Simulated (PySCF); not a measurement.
Compound: C5H8OSi.
SMILES with atom numbers: `[CH:1]#[C:2][C:3](=[CH2:4])[CH2:5][O:6][SiH3:7]` (hydrogens: H8 on C1; H9, H10 on C4; H11, H12 on C5; H13, H14, H15 on Si7)

Computed by this run: PBE0-D3(BJ)/def2-SVP geometry optimisation, gas phase (PySCF); density fitting, grid level 1; the optimiser is geomeTRIC in internal coordinates, started from a GFN2-xTB structure with every atom displaced at random (about 0.01 Å).

Step 1: E = -15218.2587 eV
```
atom  x, y, z in Å  |  force x, y, z in eV/Å
C1     -2.9063    2.0365   -1.3573    0.314  -0.387   0.190
C2     -2.1476    1.2531   -0.8155   -0.220   0.336  -0.233
C3     -1.2178    0.3833   -0.1702   -0.087   0.060   0.284
C4     -1.6133   -0.7158    0.4896    0.343  -0.222  -0.216
C5      0.2305    0.8056   -0.2182    0.005  -0.021  -0.331
O6      1.0201   -0.1192    0.4553    0.170  -0.090   0.117
Si7     2.6831   -0.2131    0.5198   -0.028   0.093  -0.080
H8     -3.5973    2.6957   -1.8425   -0.068   0.102  -0.049
H9     -2.6529   -1.0253    0.4801   -0.253  -0.004   0.113
H10    -0.8677   -1.3573    0.9724   -0.113   0.143  -0.024
H11     0.3219    1.8210    0.2170    0.015  -0.034   0.013
H12     0.5190    0.8953   -1.2921    0.013   0.000   0.214
H13     3.0150   -1.4275    1.3138   -0.061   0.016  -0.005
H14     3.2547   -0.3388   -0.8614   -0.016   0.043   0.062
H15     3.2625    0.9987    1.1856   -0.013  -0.036  -0.055
```

Step 2: E = -15218.2756 eV
```
atom  x, y, z in Å  |  force x, y, z in eV/Å
C1     -2.8606    2.0502   -1.3737    0.011  -0.059  -0.022
C2     -2.1341    1.2544   -0.8136   -0.042   0.066   0.013
C3     -1.2352    0.3635   -0.1509    0.051  -0.048   0.088
C4     -1.6461   -0.7445    0.4844   -0.008   0.007  -0.019
C5      0.2208    0.7685   -0.1994    0.029   0.082  -0.132
O6      1.0272   -0.1479    0.4672   -0.077  -0.153   0.093
Si7     2.6904   -0.1866    0.5013    0.004   0.016  -0.020
H8     -3.5237    2.7309   -1.8759    0.023   0.002   0.016
H9     -2.7018   -1.0226    0.5223    0.038   0.034  -0.029
H10    -0.9108   -1.3828    0.9770    0.012   0.000   0.005
H11     0.3170    1.7790    0.2441   -0.026   0.023   0.001
H12     0.5153    0.8693   -1.2645   -0.010  -0.001   0.020
H13     3.0588   -1.3952    1.2851   -0.009   0.001   0.002
H14     3.2434   -0.2820   -0.8859    0.001   0.022   0.001
H15     3.2431    1.0381    1.1591    0.003   0.009  -0.017
```

Q: Estimate the geometry and energy of step 3. (The exact step hangs on the optimiser's Hessian estimate; all steps are aligned on step 2, rigid shifts and turns removed.)

A: E = -15218.2782 eV, largest force 0.121 eV/Å
```
atom  x, y, z in Å  |  force x, y, z in eV/Å
C1     -2.8476    2.0479   -1.3780   -0.035   0.012  -0.054
C2     -2.1283    1.2543   -0.8076   -0.004  -0.014   0.062
C3     -1.2339    0.3624   -0.1393    0.060  -0.022  -0.025
C4     -1.6446   -0.7490    0.4878   -0.092   0.039   0.003
C5      0.2204    0.7633   -0.1926    0.017   0.073  -0.017
O6      1.0203   -0.1599    0.4749   -0.064  -0.087   0.055
Si7     2.6836   -0.1834    0.4960    0.041   0.014  -0.007
H8     -3.5012    2.7322   -1.8875    0.015  -0.001   0.014
H9     -2.7035   -1.0141    0.5155    0.030  -0.024   0.005
H10    -0.9153   -1.3906    0.9843    0.010  -0.006  -0.008
H11     0.3167    1.7738    0.2522    0.009   0.007   0.001
H12     0.5146    0.8642   -1.2562    0.002  -0.006  -0.019
H13     3.0668   -1.3905    1.2746    0.003  -0.001   0.001
H14     3.2260   -0.2649   -0.8957    0.003   0.006  -0.009
H15     3.2297    1.0467    1.1483    0.004   0.010  -0.001
```

The energy changes by -0.0026 eV. The first-order estimate −F·Δx gives -0.0044 eV and the mean of the old and new forces, exact on a quadratic surface, -0.0026 eV. The step makes an angle of 75° with the force vector and moves no atom by more than 0.026 Å.

What follows is the cost of the whole optimisation. Time: 2.9 min wall, 2.3 min CPU; peak memory 0.61 GiB. Hardware: one thread of an Intel Xeon at 2.50 GHz, on a shared host.
